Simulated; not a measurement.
Reaction (formal exchange of groups at a V–O bond): `[O]=[V]([OH])([OH])[F]` + CH₄ → `[CH3][V](=[O])([OH])[F]` + H₂O

Calculated with an electronic-structure code (gas phase, PBE0-D4/def2-TZVP geometries, no zero-point term in ΔE). CBS: MP2 limit from def2 TZ/QZ plus the TZ coupled-cluster correction, frozen cores. This one scheme is used for every species. Functionals use def2-TZVPP. For V outer-core shells are correlated without core-valence functions, which leaves a few kJ/mol of doubt a bond. Scalar relativity is left out up to krypton. Each species was taken in one conformer, which may not be the lowest.

| species | RPA@PBE/def2-TZVPP energy (Eh) |
| --- | --- |
| `[O]=[V]([OH])([OH])[F]` | -1270.45495 |
| CH₄ | -40.56347 |
| `[CH3][V](=[O])([OH])[F]` | -1234.51080 |
| H₂O | -76.45633 |

Question: Work out ΔE.

Answer: ΔE = (-1234.51080) + (-76.45633) − (-1270.45495) − (-40.56347) = 0.05129 Eh = +32.2 kcal/mol. CCSD(T)/CBS gives +30.2 kcal/mol.

Largest T1 diagnostic among the species: 0.032, so the coupled-cluster value is less sure than usual.

In def2-TZVPP, CCSD(T) changes the Hartree–Fock value by +1.9 kcal/mol (the triples alone add +2.4 kcal/mol) and MP2 changes it by +5.3 kcal/mol. From BLYP to BHLYP (50 % exact exchange), in def2-TZVPP and without D4, ΔE moves by −4.5 kcal/mol.

Wall times of runs on species here (3 to 9 atoms): PBE0-D4/def2-TZVPP single point (4 runs), 0.2 to 4.8 s each; PBE0-D4/def2-TZVP relaxation (4 runs), 0.8 to 47 s each; PBE0-D4/def2-TZVP vibrational analysis (4 runs), 0.8 s to 3.3 min each; CCSD(T)/def2-TZVPP single point (4 runs), 0.3 s to 4.7 min each. They ran on 2 to 4 threads (processor not recorded). The program was a development build.
